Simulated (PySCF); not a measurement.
Intended: Cl₄Si, charge +1, doublet, at a GFN2-xTB geometry (a state made from the parent by changing its charge; the spin is typed, not shown lowest), PySCF with HF/def2-SVP.

Input for PySCF:
```python
from pyscf import gto, scf

mol = gto.Mole()
mol.atom = '''
Cl   -1.19164925   -1.22169610   -1.09532000
Si    0.00000000    0.00000000    0.00000000
Cl   -0.80538680    1.86034115    0.05270798
Cl    0.02337175   -0.10843188    0.28323653
Cl    1.84122437    0.08423415   -0.84563150
'''
mol.basis = 'def2-svp'
mol.charge = 1
mol.spin = 1
mol.verbose = 4
mol.build()

mf = scf.UHF(mol)
mf.kernel()
```

Output, abridged:

```
PySCF version 2.14.0

[INPUT] verbose = 4
[INPUT] num. atoms = 5
[INPUT] num. electrons = 81
[INPUT] charge = 1
[INPUT] spin (= nelec alpha-beta = 2S) = 1
[INPUT] symmetry False subgroup None
[INPUT] Mole.unit = angstrom
[INPUT] Symbol           X                Y                Z      unit          X                Y                Z       unit  Magmom
[INPUT]  1 Cl    -1.191649250000  -1.221696100000  -1.095320000000 AA   -2.251890719043  -2.308671036449  -2.069854818759 Bohr   0.0
[INPUT]  2 Si     0.000000000000   0.000000000000   0.000000000000 AA    0.000000000000   0.000000000000   0.000000000000 Bohr   0.0
[INPUT]  3 Cl    -0.805386800000   1.860341150000   0.052707980000 AA   -1.521960476340   3.515535271758   0.099603646779 Bohr   0.0
[INPUT]  4 Cl     0.023371750000  -0.108431880000   0.283236530000 AA    0.044166206552  -0.204906556372   0.535239470172 Bohr   0.0
[INPUT]  5 Cl     1.841224370000   0.084234150000  -0.845631500000 AA    3.479409793175   0.159179473836  -1.598011937305 Bohr   0.0

nuclear repulsion = 952.450005027016
number of shells = 40
number of NR pGTOs = 180
number of NR cGTOs = 90
basis = def2-svp
ecp = {}

******** <class 'pyscf.scf.uhf.UHF'> ********
method = UHF
initial guess = minao
damping factor = 0
level_shift factor = 0
DIIS = <class 'pyscf.scf.diis.CDIIS'>
diis_start_cycle = 1
diis_space = 8
diis_damp = 0
SCF conv_tol = 1e-09
SCF conv_tol_grad = None
SCF max_cycles = 50
direct_scf = True
direct_scf_tol = 1e-13
number electrons alpha = 41  beta = 40
Set gradient conv threshold to 3.16228e-05
init E= -2107.87601299372

cycle= 1 E= -2036.75611853231  delta_E= 71.1  |g|= 1.67  |ddm|=   67
cycle= 2 E= -2036.86231246852  delta_E= -0.106  |g|= 1.03  |ddm|= 24.8
cycle= 3 E= -2037.33947882033  delta_E= -0.477  |g|= 0.382  |ddm|= 6.93
cycle= 4 E= -2037.41794378792  delta_E= -0.0785  |g|= 0.0316  |ddm|= 3.33
cycle= 5 E= -2037.41956812615  delta_E= -0.00162  |g|= 0.0149  |ddm|= 0.649
cycle= 6 E= -2037.42017825934  delta_E= -0.00061  |g|= 0.00823  |ddm|=  0.3
cycle= 7 E= -2037.42045005742  delta_E= -0.000272  |g|= 0.00316  |ddm|= 0.284
cycle= 8 E= -2037.42048262304  delta_E= -3.26e-05  |g|= 0.00125  |ddm|= 0.129
cycle= 9 E= -2037.420487176  delta_E= -4.55e-06  |g|= 0.000617  |ddm|= 0.0188
cycle= 10 E= -2037.42048855423  delta_E= -1.38e-06  |g|= 0.00026  |ddm|= 0.0106
cycle= 11 E= -2037.42048881198  delta_E= -2.58e-07  |g|= 7.47e-05  |ddm|= 0.00461
cycle= 12 E= -2037.42048883005  delta_E= -1.81e-08  |g|= 3.21e-05  |ddm|= 0.000685
cycle= 13 E= -2037.42048883173  delta_E= -1.67e-09  |g|= 1.51e-05  |ddm|= 0.000468
cycle= 14 E= -2037.42048883212  delta_E= -3.93e-10  |g|= 4.19e-06  |ddm|= 0.000246
Extra cycle  E= -2037.42048883216  delta_E= -3.41e-11  |g|= 2.66e-06  |ddm|= 3.46e-05
converged SCF energy = -2037.42048883216  <S^2> = 0.77817341  2S+1 = 2.0279777
```

What went wrong, and how is it mended?

Atom 4 was placed far too close to atom 2. The run ends without an error, but with the wrong result: -2037.42049 Eh against -2126.01885 Eh for the correct input (88.60 Eh). Signs: nuclear repulsion 952.45 Eh in place of 525.52 Eh. Mend: move it back to a bonding distance.
```diff
-Cl    0.02337175   -0.10843188    0.28323653
+    Cl    0.15581167   -0.72287919    1.88824352
```
